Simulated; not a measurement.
A set of 12 reactions (substitution), with CCSD(T)/CBS values in kJ/mol:

```json
{"reaction": "`OC(O)F` + `N[SiH3]` → `OC(O)N[SiH3]` + H–F", "ΔE": "1.2"}
{"reaction": "`BC[SiH2]CC` + `C=CCS` → `C=CCSCC` + `BC[SiH3]`", "ΔE": "25.2"}
{"reaction": "`NC(F)[SiH2]O` + `OCS` → `NC(F)OCS` + `O[SiH3]`", "ΔE": "3.6"}
{"reaction": "`NC[SiH](Cl)Cl` + `[OH][InH2]` → `NC[O][InH2]` + `Cl[SiH2]Cl`", "ΔE": "57.9"}
{"reaction": "`C=CC(Cl)OC` + HI → `COC(Cl)I` + `C=C`", "ΔE": "39.3"}
{"reaction": "`CNC(C)O` + `C=C(O)Br` → `C=C(Br)OC` + `CNCO`", "ΔE": "57.4"}
{"reaction": "`C#C[SiH2]O` + H₂Se → `C#C[SeH]` + `O[SiH3]`", "ΔE": "87.4"}
{"reaction": "`NC(F)[SiH2]O` + H–F → `O[SiH2]C(F)F` + NH₃", "ΔE": "26.2"}
{"reaction": "`CNC(O)O` + `O[CH2][GaH2]` → `CO[CH2][GaH2]` + `NC(O)O`", "ΔE": "-0.4"}
{"reaction": "`FC[SiH2][NH][AlH2]` + CH₃SH → `CSCF` + `[AlH2][NH][SiH3]`", "ΔE": "38.0"}
{"reaction": "`BNCC=C` + CH₃OH → `BNCOC` + `C=C`", "ΔE": "29.7"}
{"reaction": "`C=C(F)NC` + HI → `C=C(I)NC` + H–F", "ΔE": "-33.3"}
```

Computed with an electronic-structure code on PBE0-D4/def2-TZVP structures; ΔE is electronic, products minus reactants. CBS: MP2 limit from def2 TZ/QZ plus the TZ coupled-cluster correction, frozen cores. This one scheme is used for every species. Functionals use def2-TZVPP. B3LYP here is the variant with VWN-RPA as its local correlation; programs differ in this. def2 core potentials past Kr. For Br, Ga, I, In, Se outer-core shells are correlated without core-valence functions, which leaves a few kJ/mol of doubt a bond. Scalar relativity is left out up to krypton. Each species was taken in one conformer, which may not be the lowest. Close contacts that the SMILES don't draw, and that count in the energies: Al···F 2.01 Å in `FC[SiH2][NH][AlH2]`.

Task: Give the mean, mean absolute and largest difference (level minus CCSD(T)/CBS, kJ/mol) for: B3LYP-D4, PBE, PBE0, B3LYP, HF/def2-TZVPP, MP2/def2-TZVPP, SCS-MP2/def2-TZVPP, CCSD/def2-TZVPP, CCSD(T)/def2-TZVPP, HF/def2-QZVPP, SCS-MP2/def2-QZVPP, HF/CBS(def2), MP2/CBS(def2), CCSD/CBS(def2). (Estimate.)

Result: the program gave:
```json
{"level": "B3LYP-D4", "mean": "-0.4", "mean absolute": "6.0", "largest": "19.9"}
{"level": "PBE", "mean": "-0.7", "mean absolute": "7.6", "largest": "22.7"}
{"level": "PBE0", "mean": "1.3", "mean absolute": "6.4", "largest": "24.3"}
{"level": "B3LYP", "mean": "-0.5", "mean absolute": "10.1", "largest": "32.4"}
{"level": "HF/def2-TZVPP", "mean": "0.8", "mean absolute": "16.1", "largest": "51.5"}
{"level": "MP2/def2-TZVPP", "mean": "-1.4", "mean absolute": "3.4", "largest": "-9.7"}
{"level": "SCS-MP2/def2-TZVPP", "mean": "-2.2", "mean absolute": "3.6", "largest": "-7.2"}
{"level": "CCSD/def2-TZVPP", "mean": "0.8", "mean absolute": "5.3", "largest": "17.4"}
{"level": "CCSD(T)/def2-TZVPP", "mean": "-0.3", "mean absolute": "4.1", "largest": "10.5"}
{"level": "HF/def2-QZVPP", "mean": "0.7", "mean absolute": "15.8", "largest": "50.2"}
{"level": "SCS-MP2/def2-QZVPP", "mean": "-1.9", "mean absolute": "2.2", "largest": "-4.4"}
{"level": "HF/CBS(def2)", "mean": "0.7", "mean absolute": "15.8", "largest": "50.1"}
{"level": "MP2/CBS(def2)", "mean": "-1.1", "mean absolute": "5.6", "largest": "-20.1"}
{"level": "CCSD/CBS(def2)", "mean": "1.1", "mean absolute": "1.6", "largest": "6.9"}
```

The largest T1 diagnostic in the set is 0.017, for `[OH][InH2]` (customary mark 0.02).

CCSD(T)/CBS is a level of theory with its own doubt, and the functionals carry their triple-zeta basis error, so these figures describe this set and don't rank the functionals.

Wall-clock times of runs on species here (2 to 16 atoms): PBE0-D4/def2-TZVPP single point (42 runs), 0.15 to 7 s each on 2 to 4 threads, plus one NVIDIA H100 GPU for 2 of the runs; B3LYP-D4/def2-TZVPP single point (42 runs), 0.25 to 8.5 s each on 2 to 4 threads, plus one NVIDIA H100 GPU for 2 of the runs; CCSD(T)/def2-QZVPP single point (9 runs), 0.75 to 87 s each on 2 to 4 threads, plus one NVIDIA H100 GPU for 2 of the runs; PBE0-D4/def2-TZVP relaxation (42 runs), 0.76 to 84 s each on 2 to 4 threads, plus one NVIDIA H100 GPU for 2 of the runs; CCSD(T)/def2-TZVPP single point (42 runs), 0.25 s to 21 min each on 2 to 4 threads, plus one NVIDIA H100 GPU for 2 of the runs; PBE0-D4/def2-TZVP vibrational analysis (28 runs), 1.2 s to 2.8 min each on 2 to 4 threads, plus one NVIDIA H100 GPU for one of the runs. They ran on various AMD EPYC, Arm Neoverse and Intel Xeon processors (where recorded). Some hosts and some GPUs were shared with other jobs. The program was a development build.
